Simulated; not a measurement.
`[CH3][Y]([CH3])[F]` + `C#[C][SnH]([CH3])[F]` → `[CH3][Y]([F])[F]` + `C#[C][SnH]([CH3])[CH3]`  (redistribution)

Computed with an electronic-structure code on PBE0-D4/def2-TZVP structures; ΔE is electronic, products minus reactants. CCSD(T)/CBS adds triple-zeta CCSD(T) − MP2 to the extrapolated MP2 energy (def2 sets, frozen cores). Functionals use def2-TZVPP. B3LYP here is the variant with VWN-RPA as its local correlation; programs differ in this. Elements past krypton have def2 core potentials. For Sn, Y outer-core shells are correlated without core-valence functions, which leaves a few kJ/mol of doubt a bond.

Is it downhill or uphill in electronic energy at CCSD(T)/CBS, and by how much? (Estimate.)

The program gave: Downhill: ΔE = -181.7 kJ/mol.

What do these levels give: PBE-D4, ωB97X-V, B2PLYP, PBE, B3LYP, SCS-MP2/def2-TZVPP, CCSD/def2-TZVPP, CCSD(T)/def2-TZVPP, HF/def2-QZVPP, MP2/def2-QZVPP, HF/CBS(def2), CCSD/CBS(def2)? (Best estimate.)

The program gave: PBE-D4 -175.2, ωB97X-V -179.7, B2PLYP -178.7, PBE -172.8, B3LYP -173.5, SCS-MP2/def2-TZVPP -183.3, CCSD/def2-TZVPP -180.3, CCSD(T)/def2-TZVPP -180.8, HF/def2-QZVPP -174.9, MP2/def2-QZVPP -188.5, HF/CBS(def2) -175.0, CCSD/CBS(def2) -181.2 kJ/mol.

Largest T1 diagnostic among the species: 0.015.

The D4 term adds −3.8 kJ/mol with B3LYP and −2.1 kJ/mol with PBE0; it sums over pairs of atoms, weighted by their polarisabilities, and B3LYP, whose exchange is more repulsive, gets the larger term. From PBE to PBE0 (25 % exact exchange), in def2-TZVPP and without D4, ΔE moves by −3.7 kJ/mol. In def2-TZVPP, CCSD(T) changes the Hartree–Fock value by −6.7 kJ/mol (the triples alone add −0.4 kJ/mol) and MP2 changes it by −13.6 kJ/mol.

Wall times of runs on species here (7 to 13 atoms): PBE0-D4/def2-TZVPP single point (4 runs), 1.4 to 2.7 s each on 2 to 4 threads, plus one NVIDIA H100 GPU for one of the runs; PBE0-D4/def2-TZVP vibrational analysis (3 runs), 35 s to 2.1 min each on 4 threads. They ran on AMD EPYC 7R13 or Intel Xeon Platinum 8259CL (where recorded). Some hosts and some GPUs were shared, so the times are rough. The program was a development build.
